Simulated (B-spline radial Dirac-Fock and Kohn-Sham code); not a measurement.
Energy-loss ionisation edge N3 (4p3/2) of Ce

System: the free cerium atom, configuration [Xe] 4f1 5d1 6s2. These are calculated numbers from a radial finite-basis atomic code; the model is the first Born approximation with generalised oscillator strengths from a Dirac-Hartree-Slater potential (longitudinal and transverse terms; continuum final states only, so no white lines or fine structure). The edge is taken at 206.5 eV (tabulated value).

Input file task.json (cfg lists n, l and occupation; rrms is the nuclear radius in fm):

```json
{"items": [{
  "Z": 58,
  "q": 0,
  "cfg": [[1, 0, 2], [2, 0, 2], [2, 1, 6], [3, 0, 2], [3, 1, 6], [3, 2, 10], [4, 0, 2], [4, 1, 6], [4, 2, 10], [4, 3, 1], [5, 0, 2], [5, 1, 6], [5, 2, 1], [6, 0, 2]],
  "A": 140,
  "rrms": 4.8771,
  "do": "eels",
  "beams": [[60, 20], [60, 50], [60, 100], [80, 50], [80, 100], [100, 20], [100, 50], [120, 20], [200, 10], [200, 20], [200, 50], [300, 5], [300, 10], [300, 100]],
  "edges": {"N3": 206.5}
}]}
```

Command: `python xray2_run.py task.json out`

Generalised oscillator strength df/dE of the whole subshell in 10⁻³ per eV, against momentum transfer:

```
q (1/a₀)  3 eV above  15 eV above  125 eV above  200 eV above
  0.0400        2.94         2.94          2.47          2.13
  0.0695        2.94         2.94          2.47          2.13
   0.121        2.94         2.94          2.47          2.13
   0.210        2.95         2.94          2.47          2.14
   0.365        2.97         2.95          2.47          2.15
   0.634        3.04         3.00          2.48          2.19
    1.10        3.33         3.29          2.57          2.32
    1.91        4.21         4.63          3.08          2.81
    3.33        3.81         5.71          4.56          4.53
    5.78       0.921         1.82          2.33          3.24
    10.0      0.0323       0.0898         0.150         0.208
    17.5     0.00134      0.00223       0.00368       0.00460
    30.3    6.64e-05     8.39e-05      0.000134      0.000170
```

As q goes to zero the values tend to the optical oscillator strength. At 200 eV above the edge the largest value on this grid is at q = 3.33 per a₀; a free electron at rest would take up the loss of 406 eV at q = 5.47 per a₀, where the Bethe ridge forms once the loss is well above the edge energy.
